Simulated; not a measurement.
A set of 12 reactions (redistribution), with CCSD(T)/CBS values in kJ/mol:

```json
{"reaction": "`C[SiH](N)O[SiH3]` + `CO[SiH2]OC` → `CO[SiH2]O[SiH3]` + `CO[SiH](C)N`", "ΔE": "3.1"}
{"reaction": "`O[SiH2][GeH2][F]` + `B[C](=C)[AlH2]` → `C=[C]([AlH2])[SiH2]O` + `[BH2][GeH2][F]`", "ΔE": "21.7"}
{"reaction": "`N#[C][SnH3]` + `[SiH3][O][Mg][Cl]` → `N#[C][SnH2][Cl]` + `[MgH][O][SiH3]`", "ΔE": "113.8"}
{"reaction": "`CB(C)[SiH2]N` + `B[CH2][GeH2][NH2]` → `BCB(C)C` + `N[SiH2][GeH2][NH2]`", "ΔE": "-46.0"}
{"reaction": "`C=CCN[SiH2]Cl` + `F[SiH3]` → `F[SiH2]Cl` + `C=CCN[SiH3]`", "ΔE": "12.1"}
{"reaction": "`[F][AlH][S][SiH3]` + `BC(=C)[SiH2]C` → `B[C](=C)[AlH][F]` + `C[SiH2]S[SiH3]`", "ΔE": "49.9"}
{"reaction": "`[SiH3][SiH2][SnH3]` + `[BH2][GeH2][Br]` → `[BH2][GeH2][SiH2][SiH3]` + `[Br][SnH3]`", "ΔE": "-19.8"}
{"reaction": "`C#C[SiH2]CCl` + `[F][Ga]([SiH3])[Cl]` → `[SiH3][SiH2]CCl` + `C#[C][Ga]([F])[Cl]`", "ΔE": "36.9"}
{"reaction": "`N#[C][In]([F])[Cl]` + `[Cl][GaH2]` → `[F][InH][Cl]` + `N#[C][GaH][Cl]`", "ΔE": "-28.0"}
{"reaction": "`C[NH][InH][F]` + `[NH2][AlH][OH]` → `[OH][InH][F]` + `C[NH][AlH][NH2]`", "ΔE": "41.3"}
{"reaction": "`F[SiH2][TeH]` + `OC[SiH2]S` → `F[SiH2][SiH2]S` + `OC[TeH]`", "ΔE": "88.7"}
{"reaction": "`CO[Si]F` + `C[O][Mg][O][SiH3]` → `F[Si]O[SiH3]` + `C[O][Mg][O]C`", "ΔE": "33.4"}
```

Program: an electronic-structure code. Geometries: PBE0-D4/def2-TZVP. ΔE: electronic, gas phase. CCSD(T)/CBS adds triple-zeta CCSD(T) − MP2 to the extrapolated MP2 energy (def2 sets, frozen cores). This one scheme is used for every species. DFT in def2-TZVPP. B3LYP here is the variant with VWN-RPA as its local correlation; programs differ in this. Elements past krypton have def2 core potentials. For Br, Ga, Ge, In, Mg, Sn, Te outer-core shells are correlated without core-valence functions, which leaves a few kJ/mol of doubt a bond. Scalar relativity is left out up to krypton. Each species was taken in one conformer, which may not be the lowest.

**Question.** Give the mean, mean absolute and largest difference (level minus CCSD(T)/CBS, kJ/mol) for: B3LYP-D4, ωB97X-V, ωB97M-V, B2PLYP, PBE0, B3LYP, SCS-MP2/def2-TZVPP, CCSD/def2-TZVPP, CCSD(T)/def2-TZVPP, HF/def2-QZVPP, MP2/def2-QZVPP, SCS-MP2/def2-QZVPP, HF/CBS(def2), CCSD/CBS(def2). (Best estimate.)

**Answer.** The program gave:
```tsv
level	mean	mean absolute	largest
B3LYP-D4	-1.0	4.1	7.6
ωB97X-V	-0.5	2.0	4.6
ωB97M-V	0.5	3.1	7.2
B2PLYP	0.2	2.3	5.4
PBE0	-0.6	3.1	9.0
B3LYP	-0.3	4.1	9.3
SCS-MP2/def2-TZVPP	0.5	2.1	7.4
CCSD/def2-TZVPP	0.1	2.2	7.0
CCSD(T)/def2-TZVPP	-0.1	1.8	-6.5
HF/def2-QZVPP	0.4	4.0	10.6
MP2/def2-QZVPP	1.3	1.7	8.2
SCS-MP2/def2-QZVPP	0.6	1.3	4.8
HF/CBS(def2)	0.4	4.0	10.6
CCSD/CBS(def2)	0.2	1.0	2.6
```

The largest T1 diagnostic in the set is 0.017, for `[OH][InH][F]` (customary mark 0.02).

CCSD(T)/CBS is a level of theory with its own doubt, and the functionals carry their triple-zeta basis error, so these figures describe this set and don't rank the functionals.

Wall-clock times of runs on species here (4 to 15 atoms): PBE0-D4/def2-TZVPP single point (48 runs), 0.55 to 17 s each on 2 to 4 threads, plus one NVIDIA H100 GPU for 3 of the runs; wB97X-V/def2-TZVPP single point (48 runs), 1.6 to 18 s each on 2 to 4 threads, plus one NVIDIA H100 GPU for 3 of the runs; wB97M-V/def2-TZVPP single point (48 runs), 2.2 to 23 s each on 2 to 4 threads, plus one NVIDIA H100 GPU for 3 of the runs; CCSD(T)/def2-QZVPP single point (6 runs), 4.5 to 14 s each on 2 to 4 threads, plus one NVIDIA H100 GPU for 4 of the runs; PBE0-D4/def2-TZVP relaxation (48 runs), 2.7 s to 2.8 min each on 2 to 4 threads, plus one NVIDIA H100 GPU for 3 of the runs; PBE0-D4/def2-TZVP vibrational analysis (37 runs), 6 s to 5.9 min each on 2 to 4 threads. They ran on various AMD EPYC, Arm Neoverse and Intel Xeon processors (where recorded). Some hosts and some GPUs were shared, so the times are rough. The program was a development build.
